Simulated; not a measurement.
```yaml
crystal:
  periodic: [false, false, false]
  atoms:
    - {symbol: C, position_ang: [-2.279155, -0.120050, -2.531526]}
    - {symbol: C, position_ang: [-1.472774, -0.348896, -1.271919]}
    - {symbol: C, position_ang: [-2.157775, -1.284521, -0.301109]}
    - {symbol: O, position_ang: [-1.286990, 0.907629, -0.601154]}
    - {symbol: Ge, position_ang: [0.271701, 1.694512, -0.642356]}
    - {symbol: Cl, position_ang: [0.009840, 3.470333, 0.493014]}
    - {symbol: Cl, position_ang: [0.895340, 2.149423, -2.621058]}
    - {symbol: O, position_ang: [1.537748, 0.676591, -0.000993]}
    - {symbol: C, position_ang: [1.437928, 0.167801, 1.338588]}
    - {symbol: C, position_ang: [2.405751, 0.921089, 2.224642]}
    - {symbol: C, position_ang: [1.728684, -1.315280, 1.283573]}
    - {symbol: H, position_ang: [-2.450565, -1.064412, -3.053600]}
    - {symbol: H, position_ang: [-1.757789, 0.558002, -3.209119]}
    - {symbol: H, position_ang: [-3.247335, 0.319152, -2.279978]}
    - {symbol: H, position_ang: [-0.495402, -0.772771, -1.542422]}
    - {symbol: H, position_ang: [-1.550007, -1.430523, 0.593732]}
    - {symbol: H, position_ang: [-2.331259, -2.258492, -0.764418]}
    - {symbol: H, position_ang: [-3.120846, -0.867749, 0.002720]}
    - {symbol: H, position_ang: [0.415989, 0.314539, 1.715697]}
    - {symbol: H, position_ang: [2.363018, 0.541563, 3.248309]}
    - {symbol: H, position_ang: [2.168443, 1.986022, 2.242295]}
    - {symbol: H, position_ang: [3.425192, 0.800037, 1.850965]}
    - {symbol: H, position_ang: [1.012369, -1.828960, 0.639788]}
    - {symbol: H, position_ang: [1.673456, -1.754456, 2.282295]}
    - {symbol: H, position_ang: [2.731434, -1.484678, 0.884434]}
basis:
  gaussian: {orbitals: cc-pVTZ, fitting: {mean_field: cc-pVTZ-jkfit}, final_grid: {core_spheres: 20, valence_spheres: 16, degree: 47}}
magnetization: {spin_polarized: true, initial_magnetization: 0}
hamiltonian: {xc: {name: HF}}
correlation: {method: mp2, frozen_orbitals: {C: 9}}
```

```sh
$ dft run in.yaml --threads 11 --pin off --events-out ev --progress --plain --max-ram 120832MiB --backend cuda --devices 0, --max-vram 75GiB
```

It prints (some lines left out):

```
Functional definition: HF
Error: "frozen_orbitals" has no count for O
```

Task: What is wrong with this run?

Result: Frozen orbitals are typed for one element alone, and the program wants a count for each. The program refused the input.
